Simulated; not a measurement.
All-electron atom: Si4+ in [Ne]. Method: scalar-relativistic Kohn-Sham, LDA (Slater exchange, Perdew-Wang correlation), spin-unpolarised, spherical densities, point nucleus; computed with a radial shooting solver on a logarithmic mesh with Libxc functionals.

Local quantities along the radius. ELF = 1/(1 + alpha^2) is the electron localisation function; alpha = (tau - tau_W)/tau_unif compares the Pauli kinetic energy density with that of the uniform gas; r v_xc is r times the local exchange-correlation potential (hartree bohr); 4 pi r^2 rho is in e/bohr. tau is taken from the large components.

| r (bohr) | ELF | alpha | r v_xc | 4 pi r^2 rho |
|---|---|---|---|---|
| 0.005747 | 1.000 | 0.009469 | -0.06607 | 0.6351 |
| 0.007306 | 1.000 | 0.009981 | -0.08273 | 0.9802 |
| 0.009213 | 1.000 | 0.01068 | -0.1024 | 1.474 |
| 0.01171 | 1.000 | 0.01171 | -0.1271 | 2.216 |
| 0.01489 | 1.000 | 0.01318 | -0.1568 | 3.270 |
| 0.01878 | 1.000 | 0.01528 | -0.1907 | 4.655 |
| 0.02387 | 1.000 | 0.01856 | -0.2312 | 6.513 |
| 0.0301 | 0.999 | 0.02359 | -0.2752 | 8.692 |
| 0.03827 | 0.999 | 0.03233 | -0.3245 | 11.18 |
| 0.04826 | 0.998 | 0.04756 | -0.3736 | 13.48 |
| 0.06135 | 0.994 | 0.07867 | -0.4222 | 15.22 |
| 0.07799 | 0.979 | 0.1474 | -0.4636 | 15.74 |
| 0.09836 | 0.914 | 0.3065 | -0.4920 | 14.78 |
| 0.125 | 0.664 | 0.7109 | -0.5081 | 12.64 |
| 0.1577 | 0.319 | 1.460 | -0.5193 | 10.54 |
| 0.2005 | 0.213 | 1.922 | -0.5503 | 9.719 |
| 0.2548 | 0.367 | 1.313 | -0.6215 | 10.89 |
| 0.3214 | 0.658 | 0.7203 | -0.7143 | 12.99 |
| 0.4086 | 0.824 | 0.4627 | -0.7988 | 14.11 |
| 0.5152 | 0.869 | 0.3884 | -0.8390 | 12.69 |
| 0.655 | 0.856 | 0.4094 | -0.8186 | 8.946 |
| 0.8327 | 0.771 | 0.5449 | -0.7307 | 4.729 |
| 1.05 | 0.543 | 0.9175 | -0.5935 | 1.840 |
| 1.335 | 0.183 | 2.112 | -0.4247 | 0.4580 |
| 1.684 | 0.022 | 6.622 | -0.2674 | 0.07281 |
| 2.14 | 0.001 | 32.87 | -0.1380 | 0.005747 |
| 2.699 | 0.000 | 254.0 | -0.05703 | 0.0002291 |

On this mesh the ELF has minima near r = 0.20 bohr, which separate the shells, and maxima near 0.58 (0.87).

Self-consistent cycle (total energy in hartree, residual of the potential): 1: -282.561573, 7e+00; 2: -284.076787, 4e+00; 3: -285.018903, 2e-01; 4: -285.026166, 2e-01; 5: -285.030382, 2e-02; 6: -285.030434, 9e-04; 7: -285.030435, 2e-04; 8: -285.030435, 3e-07; 9: -285.030435, 9e-07; 10: -285.030435, 4e-07; 11: -285.030435, 2e-07; 12: -285.030435, 2e-08; 13: -285.030435, 1e-09.

The calculation behind this needed 0.07 s on one thread of Arm Neoverse N1. The host was shared with other jobs.
